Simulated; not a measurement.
The gradient vanishes at this geometry of C3H8N.

```xyz
12

C     -0.1347     1.3849     0.5716
N      0.0606     0.2421    -0.1654
C      1.2003    -0.5714     0.1662
C     -1.1091    -0.4937    -0.5664
H     -1.0285     1.9569     0.3622
H      0.7497     1.8968     0.9264
H      2.0733     0.0654     0.3166
H      1.4138    -1.2622    -0.6526
H      1.0408    -1.1591     1.0837
H     -0.8541    -1.1853    -1.3725
H     -1.5430    -1.0727     0.2637
H     -1.8689     0.1982    -0.9331
```
Charge 0, spin multiplicity 2.

**Question.** Minimum or saddle, according to PBE0-D3(BJ)/def2-TZVP, unrestricted?

**Answer.** Minimum. Vibrational wavenumbers (cm⁻¹): 207, 212, 290, 367, 416, 441, 594, 871, 1060, 1079, 1114, 1137, 1163, 1346, 1404, 1435, 1450, 1471, 1482, 1488, 1490, 1540, 2974, 2979, 3085, 3085, 3134, 3136, 3164, 3278. The finite-difference Hessian keeps the D3 coordination weights fixed. At this point <S²> = 0.75.
